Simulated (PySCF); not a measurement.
# Two-dimensional NMR puzzle

Compound of formula C$_{6}$H$_{4}$FNO$_{2}$. Correlations simulated from computed shifts and the bond graph:

HSQC (one-bond C–H):
```tsv
δH	δC
8.79	134.7
7.32	121.5
```

COSY cross peaks (H two or three bonds apart, from the bond graph; peaks can be absent where the dihedral angle is near 90°):
```tsv
δH	δH
8.79	7.32
```

HMBC (two and three bonds, from the bond graph):
```tsv
δH	δC
8.79	177.3, 150.5, 134.7, 121.5
7.32	177.3, 150.5, 134.7, 121.5
```

Carbons without hydrogens: δ 177.3, 150.5.

Method: geometry from PBE0-D3(BJ)/def2-TZVP, shieldings: GIAO B97-2/pcSseg-2, in PySCF 2.14 (fast rotation and ring inversion assumed for equivalent nuclei, a single conformation, in vacuum, non-relativistic).

Shifts are taken against calculated references (same method and geometry level): ¹H, ¹³C against TMS.

Exchangeable hydrogens are left out of these lists.

Q: Assemble the structure.

A: `O=[N+]([O-])c1ccc(F)cc1`.

Structure with atom numbers: `[O:1]=[N+:2]([O-:3])[c:4]1[cH:5][cH:6][c:7]([F:8])[cH:9][cH:10]1`; H(Xn) means a hydrogen on atom n.

1. δC 177.3 is C7, an aromatic carbon bearing fluorine.
2. δC 150.5 is C4, an aromatic carbon bearing nitrogen.
3. δC 134.7 is C5/C10, an aromatic CH (δH 8.79).
4. δC 121.5 is C6/C9, an aromatic CH (δH 7.32).
5. HMBC from δH 8.79 reaches the proton-free carbons C7, C4.
6. HMBC from δH 7.32 reaches the proton-free carbons C7, C4.
7. COSY links 8.79–7.32.

The shifts were computed for this structure.

Shifts are as computed. Against solution values, carbons near 30 ppm lie about +3 ppm off and those near 130 ppm about +7 ppm. Of 1309 compounds with measured shifts, 239 miss one by over three times the rms of a fit or turn the order of signals round; such compounds aren't used in these exercises.

Time and hardware: the B97-2/pcSseg-2 NMR shielding run behind this (14 atoms in its input) took 32 s of wall time on 2 threads of AMD EPYC 9R45, with a peak memory of 2.8 GiB. The host was shared with other jobs.
